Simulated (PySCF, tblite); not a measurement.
Isomers of C6H13FOSi2. Computed with GFN2-xTB (tblite): harmonic, unscaled wavenumbers at the GFN2-xTB geometry, gas phase. Errors from tens to a few hundred cm⁻¹ against measured bands are possible. Modes of hydrogen on silicon can be 10 to 20 % off. One conformer each.

Electronic energies: PBE0/pcSseg-1 single points on the GFN2-xTB geometries (PySCF, gas phase).

```csv
SMILES,"electronic energy, lowest = 0 (kJ/mol)"
CO[C@@H]1C=C([SiH2]C)[C@@H](F)[SiH2]1,231.8
C=C[C@@H](F)/C(=C/[SiH3])CO[SiH3],257.3
C=CC[C@@H]1C[C@@H]([Si@@H](F)[SiH3])O1,154.1
CCO[C@@H](F)[Si@H]1CC=C[SiH2]1,177.8
CC(C)[Si@@H](F)[C@@H]1OC=C[SiH2]1,0.0
```

Problem. How do GFN2-xTB zero-point energies change the relative energies?

Solution. 
| SMILES | ZPE (kJ/mol) | of it from modes above 1550 cm⁻¹ | electronic (kJ/mol) | with ZPE, lowest = 0 (kJ/mol) | lowest mode (cm⁻¹) | rings |
| --- | --- | --- | --- | --- | --- | --- |
| CC(C)[Si@@H](F)[C@@H]1OC=C[SiH2]1 | 455.2 | 230.5 | 0.0 | 0.0 | 9 | 1 |
| C=CC[C@@H]1C[C@@H]([Si@@H](F)[SiH3])O1 | 447.5 | 225.7 | 154.1 | 146.5 | 9 | 1 |
| CCO[C@@H](F)[Si@H]1CC=C[SiH2]1 | 451.5 | 227.1 | 177.8 | 174.1 | 21 | 1 |
| CO[C@@H]1C=C([SiH2]C)[C@@H](F)[SiH2]1 | 442.3 | 224.2 | 231.8 | 218.9 | 29 | 1 |
| C=C[C@@H](F)/C(=C/[SiH3])CO[SiH3] | 428.4 | 227.4 | 257.3 | 230.5 | 11i | 0 |

The zero-point energies span 26.8 kJ/mol, from `C=C[C@@H](F)/C(=C/[SiH3])CO[SiH3]` to `CC(C)[Si@@H](F)[C@@H]1OC=C[SiH2]1`. Slightly imaginary modes are left out of the zero-point energy: `C=C[C@@H](F)/C(=C/[SiH3])CO[SiH3]` 10.5i cm⁻¹. The order is unchanged.

Problem. And how do the electronic energies of GFN2-xTB itself compare?

Solution. `CC(C)[Si@@H](F)[C@@H]1OC=C[SiH2]1` 0.0; `C=CC[C@@H]1C[C@@H]([Si@@H](F)[SiH3])O1` 66.8; `CCO[C@@H](F)[Si@H]1CC=C[SiH2]1` 210.1; `CO[C@@H]1C=C([SiH2]C)[C@@H](F)[SiH2]1` 201.4; `C=C[C@@H](F)/C(=C/[SiH3])CO[SiH3]` 84.1 kJ/mol, lowest = 0. Against the energies above, taken from the same isomer `CC(C)[Si@@H](F)[C@@H]1OC=C[SiH2]1`, the largest difference is 173.2 kJ/mol.

Wall times with 23 atoms in the input: PBE0/pcSseg-1 NMR shielding in PySCF (5 runs), 2 to 2.4 min each. They ran on one thread of Arm Neoverse N1. Each time covers all that its run computed. The hosts were shared with other jobs.
